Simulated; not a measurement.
Program: an electronic-structure code.

Input:

```yaml
crystal:
  periodic: [false, false, false]
  atoms:
    - { symbol: Ta, position_ang: [-0.321166, 0.69575, 0.156332] }
    - { symbol: O, position_ang: [1.481563, 1.163481, 0.204489] }
    - { symbol: H, position_ang: [2.391342, 1.366196, 0.073037] }
    - { symbol: "N", position_ang: [-0.025953, -0.620001, 1.581166] }
    - { symbol: H, position_ang: [-0.746305, -1.185158, 1.990914] }
    - { symbol: H, position_ang: [0.866758, -0.772161, 2.013794] }
    - { symbol: Cl, position_ang: [-0.170495, 0.067701, -2.12077] }
    - { symbol: O, position_ang: [-0.927832, 2.413915, 0.640674] }
    - { symbol: H, position_ang: [-1.760825, 2.761258, 0.922789] }
    - { symbol: Cl, position_ang: [-2.623592, -0.053878, 0.194993] }
    - { symbol: P, position_ang: [1.914696, -4.047172, -1.242591] }
    - { symbol: H, position_ang: [1.354527, -4.033376, 0.055656] }
    - { symbol: H, position_ang: [0.926098, -3.223547, -1.823837] }
    - { symbol: H, position_ang: [2.832184, -2.998407, -1.000046] }
basis:
  gaussian: { orbitals: def2-SVP }
hamiltonian:
  xc: hf
neb:
  order_check: false
  images: 1
  f_tol: 0.05
  max_iterations: 8
  climbing: true
  final_atoms:
    - { symbol: Ta, position_ang: [-0.42567822, -0.83569277, 0.18436083] }
    - { symbol: O, position_ang: [2.10424414, 2.20950272, -0.83916837] }
    - { symbol: H, position_ang: [3.04638262, 2.14841284, -0.90931994] }
    - { symbol: "N", position_ang: [-0.8203412, -1.34775208, 2.04125905] }
    - { symbol: H, position_ang: [-1.52227885, -1.99040577, 2.36489965] }
    - { symbol: H, position_ang: [-0.28005766, -1.00545866, 2.81838954] }
    - { symbol: Cl, position_ang: [0.15283814, -0.28387459, -2.13983918] }
    - { symbol: O, position_ang: [0.62869764, 0.57212871, 0.74475777] }
    - { symbol: H, position_ang: [1.19307365, 1.2505943, 0.35251146] }
    - { symbol: Cl, position_ang: [-2.69705277, -1.03132534, -0.41807438] }
    - { symbol: P, position_ang: [1.06327449, -2.89629423, -0.08578894] }
    - { symbol: H, position_ang: [0.26211232, -3.84433502, 0.58423689] }
    - { symbol: H, position_ang: [0.73015873, -3.26925065, -1.40174801] }
    - { symbol: H, position_ang: [1.75562698, 1.85835154, -1.64987636] }
  initial_path:
    images:
      - { positions_ang: [[-0.321166, 0.69575, 0.156332], [1.481563, 1.163481, 0.204489], [2.391342, 1.366196, 0.073037], [-0.025953, -0.620001, 1.581166], [-0.746305, -1.185158, 1.990914], [0.866758, -0.772161, 2.013794], [-0.170495, 0.067701, -2.12077], [-0.927832, 2.413915, 0.640674], [-1.760825, 2.761258, 0.922789], [-2.623592, -0.053878, 0.194993], [1.914696, -4.047172, -1.242591], [1.354527, -4.033376, 0.055656], [0.926098, -3.223547, -1.823837], [2.832184, -2.998407, -1.000046]] }
      - { positions_ang: [[-0.00953707, -0.01468523, -0.03799308], [2.36000565, 0.02814362, -0.01974535], [2.69946956, -0.44949805, 0.8028006], [-0.02841842, 0.11124899, 2.11824996], [-0.2630448, -0.74513951, 2.6971358], [0.1969421, 1.02943854, 2.59752043], [0.01205411, -0.15869335, -2.50369694], [-1.05011398, 1.713101, -0.14801543], [-1.53565844, 1.87029216, 0.72349139], [-1.20667183, -2.17201476, 0.07752177], [0.93198348, -2.40021655, -1.21071932], [0.62891776, -3.49747584, -0.36181863], [0.30387611, -2.58932697, -2.47007459], [2.15119577, -1.19057305, -0.6180566]] }
      - { positions_ang: [[-0.42567822, -0.83569277, 0.18436083], [2.10424414, 2.20950272, -0.83916837], [3.04638262, 2.14841284, -0.90931994], [-0.8203412, -1.34775208, 2.04125905], [-1.52227885, -1.99040577, 2.36489965], [-0.28005766, -1.00545866, 2.81838954], [0.15283814, -0.28387459, -2.13983918], [0.62869764, 0.57212871, 0.74475777], [1.19307365, 1.2505943, 0.35251146], [-2.69705277, -1.03132534, -0.41807438], [1.06327449, -2.89629423, -0.08578894], [0.26211232, -3.84433502, 0.58423689], [0.73015873, -3.26925065, -1.40174801], [1.75562698, 1.85835154, -1.64987636]] }
  n_images: 5
```

Run as:

```bash
$ dft run input.yaml --threads 4 --pin off --max-ram 5120MiB --backend cpu --events-out ev --progress --plain --runs-dir out
```

Task: What happens when this is run?

Result: The program refused the input.

```
Error: YAML parse error: error: line 48 column 3: unknown field `n_images`, expected one of images, spring, climbing, order_check, relax_end_points, f_tol, exx_force_gate, max_iterations, max_displacement, density_extrapolation, optimiser, initial_path, freeze_fraction, magnetization_jump, magnetization_bend, levels_near_fermi, parallel_images, constraints, final_atoms
  --> <input>:48:3
   |
46 |       - { positions_ang: [[-0.00953707, -0.01468523, -0.03799308], …
47 |       - { positions_ang: [[-0.42567822, -0.83569277, 0.18436083], […
48 |   n_images: 5
   |   ^ unknown field `n_images`, expected one of images, spring, climbing, order_check, relax_end_points, f_tol, exx_force_gate, max_iterations, max_displacement, density_extrapolation, optimiser, initial_path, freeze_fraction, magnetization_jump, magnetization_bend, levels_near_fermi, parallel_images, constraints, final_atoms
```

Time and hardware: the run behind this (14 atoms in its input) lasted 0.02 s of wall time on 4 threads of Arm Neoverse V1. The host was shared, so the time is rough. The program was a development build.
